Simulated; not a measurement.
Results of a calculation; reference values are marked as such.
Cf XLV, configuration [Kr] 4d10 4f8 (the NIST ground configuration).

Level of theory: Dirac Kohn-Sham, exchange-only PBE, spin-unpolarised, spherical densities, finite nucleus; open shells fill j = l - 1/2 first; Fermi nuclear charge, rms radius 5.84 fm (estimated from 0.836 A^(1/3) + 0.57 fm) (a radial shooting solver on a logarithmic mesh with Libxc functionals).

Energy parts (eV):
total: -868355.41
kinetic: 1109534.75
electron-nucleus: -2179918.97
Hartree: 214568.50
exchange: -12539.69

Orbitals (lengths in bohr, moments of r in powers of bohr; <r^-3> diverges for s and p1/2):
orbital  occ.  eigenvalue (eV)  <r^-3>       <r^4>  small-component weight
1s1/2       2        -136938.5       -   1.392e-07                1.48e-01
2s1/2       2        -27672.89       -  0.00001822                3.53e-02
2p1/2       2        -26843.31       -  0.00001017                3.56e-02
2p3/2       4        -21573.40   44610  0.00002152                2.92e-02
3s1/2       2        -8436.914       -   0.0006365                1.23e-02
3p1/2       2        -8052.667       -   0.0005308                1.23e-02
3p3/2       4        -6808.032   11500   0.0009070                1.05e-02
3d3/2       4        -6203.931    2059   0.0005613                1.03e-02
3d5/2       6        -5960.374    1524   0.0006510                9.88e-03
4s1/2       2        -3414.970       -     0.01109                4.90e-03
4p1/2       2        -3237.523       -     0.01086                4.81e-03
4p3/2       4        -2872.433    3477     0.01672                4.16e-03
4d3/2       4        -2593.600   608.0     0.01572                3.97e-03
4d5/2       6        -2524.725   440.3     0.01753                3.82e-03
4f5/2       6        -2171.203   118.7     0.01352                3.50e-03
4f7/2       2        -2150.734   110.7     0.01419                3.44e-03
5s1/2       0        -1806.479       -      0.1126                2.28e-03
5p1/2       0        -1724.308       -      0.1180                2.22e-03
5p3/2       0        -1586.844    1355      0.1634                2.01e-03

The highest occupied level is 4f7/2 at -2150.7 eV. For comparison, the ionisation energy in NIST's Atomic Spectra Database is 2130 eV (theoretical). In exact Kohn-Sham theory the highest level is minus the ionisation energy, but local and semilocal functionals leave it too shallow, through self-interaction and a potential that decays too fast; potentials with the right tail come closer. The electron density at the nucleus is 1.025e+07 e/bohr^3. Summed over all electrons, <r^2> = 2.973 bohr^2, which gives a Langevin (diamagnetic) susceptibility term of -2.35 x 10^-6 cm^3/mol.

Beside tabulated values, note that spin-unpolarised runs miss the spin-polarisation part of the exchange energy of open shells.

The run behind this took 0.12 s on one thread (processor not recorded).
